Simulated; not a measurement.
Task: Predict a relaxed structure of Cu(THT)(CN) (C₅H₈CuNS), charge 0, singlet, at PBE-D4/def2-SVP.

Result: 
```tsv
atom	x (Å)	y (Å)	z (Å)
Cu1	-1.580	0.730	1.576
S2	0.319	-0.413	1.498
C3	1.330	0.741	0.418
C4	1.392	0.089	-0.970
C5	0.097	-0.708	-1.174
C6	-0.080	-1.554	0.084
H7	2.323	0.864	0.892
H8	0.815	1.720	0.407
H9	1.537	0.860	-1.753
H10	2.263	-0.599	-1.022
H11	-0.769	-0.019	-1.282
H12	0.138	-1.346	-2.081
H13	-1.104	-1.943	0.236
H14	0.639	-2.398	0.128
C15	-3.157	1.681	1.543
N16	-4.163	2.294	1.499
```
The metal has 2 neighbours: S 2.22 Å, C 1.84 Å. This is one stationary point.

The PBE-D4/def2-SVP relaxation behind this (16 atoms in its input) needed 16 s (wall time) on 4 threads of Arm Neoverse V2. The host was shared, so the time is rough. The program was a development build.
